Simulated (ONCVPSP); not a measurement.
# Before and after: ONCV potential for astatine

astatine, optimised norm-conserving Vanderbilt (ONCV), made with ONCVPSP 4.0.1 (PBE, scalar-relativistic). Core [Xe] 4f14 5d10, reference 6s2 6p4.5 (charge +0.5). Waves: 6s: rc 1.85 bohr, ncon 4, nbas 7, qcut 2.8 1/bohr, 1 projector; 6p: rc 1.65 bohr, ncon 3, nbas 6, qcut 4.2 1/bohr, 2 projectors, debl 2.9 Ha. Local part: polynomial inside 1.35 bohr (lpopt 5, dvloc0 2 Ha). Core correction: polynomial model core, fcfact 0.65.

All-electron outer shells of the reference configuration (PBE, scalar-relativistic, ld1.x):

```json
{"shell": "5p", "level (eV)": "-121.17", "outermost node (bohr)": "0.46", "outermost maximum (bohr)": "0.82"}
{"shell": "5d", "level (eV)": "-43.95", "outermost node (bohr)": "0.49", "outermost maximum (bohr)": "0.97"}
{"shell": "6s", "level (eV)": "-23.49", "outermost node (bohr)": "0.93", "outermost maximum (bohr)": "1.70"}
{"shell": "6p", "level (eV)": "-10.45", "outermost node (bohr)": "1.07", "outermost maximum (bohr)": "2.16"}
```

Change: reference 6s2 6p5.

Cutoffs: the cutoffs (Ha) at which the residual kinetic energy of the hardest occupied pseudo-wave falls to 1 and 0.1 mHa per electron; they do not see the model core or the augmentation charge, which bear on the density cutoff. Errors are all-electron minus pseudo energies relative to the spin-unpolarised reference configuration.

Problem. What does the change do?

Solution. The potential gets neither clearly harder nor softer (37 Ha and 70 Ha → 37 Ha and 68 Ha); both files keep a bound ghost (p, s); the lowest positive-energy flag moves from p at 13.5 eV to none.

| quantity | base | changed |
| --- | --- | --- |
| cutoff, loose | 37 Ha | 37 Ha |
| cutoff, tight | 70 Ha | 68 Ha |
| loose cutoff by channel | s 31 Ha, p 37 Ha | s 30 Ha, p 37 Ha |
| bound ghosts | s, p | s, p |
| GHOST(+) flags under 300 eV | p at 13.5 eV | none |
| largest error over its own tests, meV | -36 | -140 |
| s: phases at 1.88 bohr within 0.05 rad from the reference energy up to (Ha; the scan ends near 5) | 1.8 | 2.0 |
| p: phases at 1.67 bohr within 0.05 rad from the reference energy up to (Ha; the scan ends near 5) | 0.1 | 0.3 |
| rms error of d²Exc/dni dnj with the model core, mHa | 0.12 | 0.11 |

 A true bound ghost makes a file unfit for plane-wave use even where its test errors are small: the radial tests pick states by their node count and pass the ghost by.

Time and hardware: of two timed runs behind this, the shorter took 2.3 s of wall time and the longer 2.4 s, on one thread (processor not recorded).
